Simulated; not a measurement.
Molecular dynamics of C2H8S2Si

The input (input.yaml):

```yaml
crystal:
  periodic: [false, false, false]
  atoms:
    - { symbol: Si, position_ang: [0.2412, -0.0789, -0.4124] }
    - { symbol: S, position_ang: [1.4737, 0.0132, 1.7889] }
    - { symbol: S, position_ang: [2.0676, 0.1083, -1.3964] }
    - { symbol: H, position_ang: [2.5217, 0.0831, 0.3362] }
    - { symbol: C, position_ang: [-0.9446, 1.3993, -0.2535] }
    - { symbol: C, position_ang: [-0.6754, -1.7359, -0.3151] }
    - { symbol: H, position_ang: [1.4714, 1.3361, 1.8426] }
    - { symbol: H, position_ang: [-1.439, 1.4165, 0.7148] }
    - { symbol: H, position_ang: [-0.4168, 2.3417, -0.378] }
    - { symbol: H, position_ang: [-1.7153, 1.3519, -1.0185] }
    - { symbol: H, position_ang: [0.0122, -2.5478, -0.0947] }
    - { symbol: H, position_ang: [-1.4447, -1.73, 0.4522] }
    - { symbol: H, position_ang: [-1.152, -1.9575, -1.2661] }
magnetization:
  spin_polarized: true
basis:
  gaussian: { orbitals: STO-3G }
hamiltonian:
  xc: pbe
  dispersion: d4
md:
  timestep: 0.5
  n_steps: 150
  ensemble: nve
  temperature: 100.0
  initial_velocities: maxwell_boltzmann
  seed: 399942
```

Launched with:

```bash
$ dft run input.yaml --threads 1 --pin off --max-ram 2048MiB --backend cpu --events-out ev --progress --plain --runs-dir out
```

It starts from a rough guess of a transition structure, not a stationary point.

Output, in part (warnings, step lines):

```
md step     0: t =     0.00 fs  T =   100.0 K  F+E_penalty+E_count = -31378.37108035 eV  E_kin = 0.142186 eV  conserved = -31378.22889435 eV  (27 SCF iters)
md step     1: t =     0.50 fs  T =   108.8 K  F+E_penalty+E_count = -31378.38375964 eV  E_kin = 0.154736 eV  conserved = -31378.22902318 eV  (22 SCF iters)
md step     2: t =     1.00 fs  T =   129.1 K  F+E_penalty+E_count = -31378.41285579 eV  E_kin = 0.183588 eV  conserved = -31378.22926817 eV  (24 SCF iters)
md step     3: t =     1.50 fs  T =   158.2 K  F+E_penalty+E_count = -31378.45447868 eV  E_kin = 0.224934 eV  conserved = -31378.22954465 eV  (22 SCF iters)
md step     4: t =     2.00 fs  T =   193.0 K  F+E_penalty+E_count = -31378.50422943 eV  E_kin = 0.274468 eV  conserved = -31378.22976179 eV  (28 SCF iters)
md step     5: t =     2.50 fs  T =   231.2 K  F+E_penalty+E_count = -31378.55863033 eV  E_kin = 0.328768 eV  conserved = -31378.22986270 eV  (28 SCF iters)
md step     6: t =     3.00 fs  T =   271.6 K  F+E_penalty+E_count = -31378.61604827 eV  E_kin = 0.386196 eV  conserved = -31378.22985246 eV  (28 SCF iters)
md step     7: t =     3.50 fs  T =   314.3 K  F+E_penalty+E_count = -31378.67666785 eV  E_kin = 0.446860 eV  conserved = -31378.22980823 eV  (28 SCF iters)
[... lines left out ...]
Error: SIGTERM received: run cancelled behind 1166 evaluations of the mean field
```

The steps, from the saved trajectory:

```csv
time (fs),T (K),potential energy less start (eV),conserved less start (meV/atom)
0.0,100,0.000,0.00
2.5,231,-0.188,-0.07
5.0,456,-0.508,-0.15
7.5,411,-0.446,-0.28
10.0,580,-0.687,-0.33
12.5,810,-1.013,-0.26
15.0,589,-0.696,0.02
17.5,800,-0.996,-0.02
20.0,1170,-1.532,-0.81
22.5,729,-0.891,0.31
25.0,1031,-1.330,-0.51
27.5,493,-0.559,0.04
30.0,513,-0.588,-0.01
32.5,738,-0.918,-0.87
35.0,411,-0.440,0.11
37.5,874,-1.106,-0.42
40.0,608,-0.721,0.10
42.5,1041,-1.340,-0.18
45.0,1242,-1.634,-0.76
47.5,1129,-1.467,-0.36
50.0,1224,-1.602,-0.29
52.5,746,-0.917,0.06
55.0,915,-1.161,-0.18
57.5,801,-1.004,-0.56
60.0,756,-0.940,-0.57
62.5,762,-0.944,-0.19
65.0,475,-0.532,0.09
67.5,905,-1.148,-0.28
70.0,831,-1.044,-0.34
72.5,1023,-1.322,-0.77
```

The run was cut off at its time limit. The conserved energy stayed within 0.93 meV per atom of its start (net change -0.26 meV per atom), so the integration is sound. The system heated up, since it started high on the potential surface and ran downhill. The run was cut off by its time limit. A run of 0.074 ps of so small a system gives no equilibrium averages. The orbitals stay closed-shell, which can raise the energy where a bond breaks towards radicals; this wasn't checked here. Limits of this set-up: minimal basis.

The step under study would form S2–H4 and break Si1–S2, S3–H4. These pairs go: S2–H4 1.79 → 3.72 Å, Si1–S2 2.52 → 2.34 Å, S3–H4 1.79 → 1.50 Å. In the last frame they stand as before the step (other bonds may differ from the relaxed reactants and products). It ends as one piece, C2H8S2Si. Pairs count as bonded within 1.25 times the sum of covalent radii (0.12 Å more for H–H).

Last frame:

```xyz
13
Properties=species:S:1:pos:R:3
Si 0.476 -0.036 -0.126
S 1.261 -0.042 2.083
S 1.910 0.138 -1.755
H 3.098 -0.515 -1.122
C -0.834 1.352 -0.462
C -0.513 -1.667 -0.355
H 1.988 1.172 1.957
H -1.796 1.245 0.076
H -0.400 2.378 -0.339
H -1.032 1.268 -1.548
H 0.052 -2.571 -0.016
H -1.512 -1.619 0.078
H -0.591 -1.687 -1.464
```

The run took 24 min on 1 CPU thread of a shared host.
